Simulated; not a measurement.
Someone meant to run B3LYP/def2-SV(P) on Cl$_{3}$OTa, singlet, at a GFN2-xTB geometry (such geometries of metal compounds can be far from the true shape) (core potentials on Ta).

The program was given this input:
Input:
```yaml
crystal:
  periodic: [true, true, true]
  atoms:
    - {symbol: Ta, position_ang: [0.15665099, 0.08849969, -0.15002696]}
    - {symbol: O, position_ang: [1.28874592, 0.72807464, -1.23425093]}
    - {symbol: Cl, position_ang: [1.08693711, -0.91589593, 1.59030402]}
    - {symbol: Cl, position_ang: [-1.17072286, -1.42716546, -1.06863054]}
    - {symbol: Cl, position_ang: [-1.19536069, 1.62040996, 0.70338389]}
basis:
  gaussian:
    orbitals: def2-SV_P_.json
hamiltonian:
  xc: b3lyp
```
The basis file holds def2-SV(P) in the JSON format of the Basis Set Exchange.

The log (banner, timings and long lists left out):

```
Error: YAML parse error: error: line 2 column 3: crystal: missing field `lattice` (a structure is typed as `lattice` and `atoms`, a molecule's as `atoms` in Å alone, or read from a run's directory, `checkpoint`)
 --> <input>:2:3
  |
1 | crystal:
2 |   periodic: [true, true, true]
  |   ^ crystal: missing field `lattice` (a structure is typed as `lattice` and `atoms`, a molecule's as `atoms` in Å alone, or read from a run's directory, `checkpoint`)
3 |   atoms:
4 |     - {symbol: Ta, position_ang: [0.15665099, 0.08849969, -0.150026…
  |
```

### Question
Why isn't this the intended calculation, and what should change?

### Answer
periodic was left true beside a Gaussian basis. The program stops before any SCF cycle: `Error: YAML parse error: error: line 2 column 3: crystal: missing field 'lattice' (a structure is typed as 'lattice' and 'atoms', a molecule's as 'atoms' in Å alone, or read from a run's directory, 'checkpoint')`. Mend: periodic: [false, false, false].
```diff
 crystal:
-  periodic: [true, true, true]
+  periodic: [false, false, false]
   atoms:
```
The mended run converges to -1512.63845 Eh.
